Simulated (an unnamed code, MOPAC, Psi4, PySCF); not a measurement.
Molecule: C$_{2}$H$_{6}$, net charge 1, doublet state. SMILES: [CH3+].[CH3]
Geometry from a B3LYP-D3(BJ)/def2-TZVP (unnamed code) optimisation:
```
C
H 1 1.0852
H 1 1.0852 2 118.33
H 1 1.0852 2 118.33 3 -154.61
C 1 1.9838 2 97.47 4 -102.70
H 5 1.0852 1 97.47 2 180.00
H 5 1.0852 6 118.33 1 102.70
H 5 1.0852 6 118.33 7 154.61
```
Charge +1, spin multiplicity 2.

Property: vertical electron affinity to the singlet, in eV. Terms: frozen cores in correlated levels; 6-311+G** with 5d; spin-orbit terms left out; no dispersion term unless named; UHF or UKS for open shells; six Cartesian d functions in 6-31G* and its kin unless marked 5d; non-relativistic; each state is the SCF solution reached for its charge and spin. Ab initio and DFT rows: single points at B3LYP-D3(BJ) geometries (unnamed code). Semi-empirical rows: differences of heats of formation at the shared geometry for vertical values. Anions need diffuse functions, which STO-3G, LANL2DZ, def2-SVP, cc-pVDZ and Pople sets without + lack.

```
level               program  vertical electron affinity to the singlet (eV)
------------------  -------  ----------------------------------------------
PM3                   MOPAC                                            9.95
PBE/6-31G*          unnamed                                            9.85
B3LYP/STO-3G        unnamed                                            8.91
B3LYP/3-21G         unnamed                                            9.87
B3LYP/6-31G*        unnamed                                            9.75
B3LYP/6-311+G**     unnamed                                            9.93
wB97X-D/6-31G*         Psi4                                            9.70
MP2/6-31G*          unnamed                                            9.56
MP2/6-311+G**       unnamed                                            9.88
M06-2X/def2-TZVPD     PySCF                                            9.89
wB97X-V/def2-TZVPD  unnamed                                            9.80
```

No value to compare with is used here. The 9 habitual levels span 8.91 (B3LYP/STO-3G) to 9.95 eV (PM3); wB97X-V/def2-TZVPD gives 9.80.

The levels are drawn from those run, B3LYP/6-31G* more often than the rest, none by its result; left out are runs that failed, that the program found above a lower state of the same kind, or whose <S^2> lies over 0.5 above the pure value.
